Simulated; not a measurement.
Cost and result up the ladder for MnH(CO)5 (C₅HMnO₅) (12 atoms). The state is a singlet with charge 0. Geometry: PBE-D4/def2-SVP.

```xyz
12

Mn   -0.006   -0.044    0.007
H    -0.200   -1.588    0.260
C     0.221    1.751   -0.287
O     0.364    2.886   -0.473
C    -1.697    0.041    0.710
O    -2.763    0.042    1.159
C     1.627   -0.596   -0.619
O     2.642   -0.995   -1.003
C    -0.737   -0.460   -1.622
O    -1.202   -0.773   -2.634
C     0.667   -0.091    1.713
O     1.082   -0.173    2.789
```

The program on 4 threads of Intel Xeon 6975P-C on a shared host. Times are rough, and most runs start from the orbitals of an earlier one. No level here is sound enough to serve as a yardstick. Binding counts from free atoms at the same level (Mn sextet, H doublet, C triplet, O triplet; other spins of the atoms weren't run), without zero-point energy or a counterpoise term.

LC-ωPBE has ω = 0.4 bohr⁻¹.

Run but left out: PBE-QIDH/def2-TZVP (restricted singlet, unstable in another Hartree–Fock run and untested here); MP2/def2-TZVP (restricted singlet, unstable towards broken spin symmetry).

```csv
level,functions,binding energy per atom (eV),remarks
PBE-D4/def2-SVP,176,5.92,restricted SCF unstable in HF
r2SCAN-D4/def2-TZVP (with forces),361,5.47,restricted SCF unstable in HF
LC-ωPBE/def2-TZVP,361,5.33,restricted SCF unstable in HF
PBE0-D4/def2-SVP,176,5.38,restricted SCF unstable in HF
PBE0-D4/def2-TZVP (with forces),361,5.31,restricted SCF unstable in HF
PBE-D4/def2-TZVP,361,5.83,restricted SCF unstable in HF
```

**Question.** Estimate how long each takes.

**Answer.** PBE-D4/def2-SVP 1.4 s; PBE0-D4/def2-SVP 2.2 s; PBE-D4/def2-TZVP 2.9 s; LC-ωPBE/def2-TZVP 4.5 s; r2SCAN-D4/def2-TZVP (with forces) 6 s; PBE0-D4/def2-TZVP (with forces) 10 s. On shared hardware such times vary by a factor of up to 3.
